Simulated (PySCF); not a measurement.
Choosing a molecule for a target property.

Species are written as SMILES; each is one conformer at its optimised geometry, gas phase, non-relativistic unless stated. Electronic properties by PySCF.

Dipoles, sizes and rotational constants follow the conformer. The torsions of the flexible species, by atom-mapped SMILES:
- `[CH2:1]=[CH:2][O:3][C@H:4]([F:5])[O:6][C:7]([F:8])([F:9])[F:10]`: C1–C2–O3–C4 -168°, C2–O3–C4–F5 -162°, O3–C4–O6–C7 -161°, C4–O6–C7–F8 179°

The conformers of `F[C@@H]1C[C@@H](F)OC(F)(F)O1`, `F[C@@H]1OC[C@@H](C(F)(F)F)O1` and `FC(F)(F)[C@@]1(F)COCO1` aren't listed.

Question: Wanted: HOMO energy below -8.6 eV (B3LYP/def2-SVPD) and HOMO–LUMO gap above 9 eV (B3LYP/def2-SVPD), at GFN2-xTB geometries. Which candidate meets both?
A. `F[C@@H]1OC[C@@H](C(F)(F)F)O1`
B. `FC(O[C@H](OC=C)F)(F)F`
C. `FC(F)(F)[C@@]1(F)COCO1`
D. `F[C@@H]1C[C@@H](F)OC(F)(F)O1`

Answer: D. Computed values:
| species | HOMO energy | HOMO–LUMO gap |
| --- | --- | --- |
| F[C@@H]1C[C@@H](F)OC(F)(F)O1 | -9.16 eV | 9.21 eV |
| F[C@@H]1OC[C@@H](C(F)(F)F)O1 | -8.77 eV | 8.91 eV |
| FC(F)(F)[C@@]1(F)COCO1 | -8.47 eV | 8.69 eV |
| FC(O[C@H](OC=C)F)(F)F | -7.62 eV | 7.11 eV |

Run times: 4 timed runs behind this (TDDFT B3LYP/def2-SVPD; inputs of 14 atoms) needed 1.8 to 1.9 min of wall time each, on one thread of Arm Neoverse N1. The hosts were shared with other jobs.
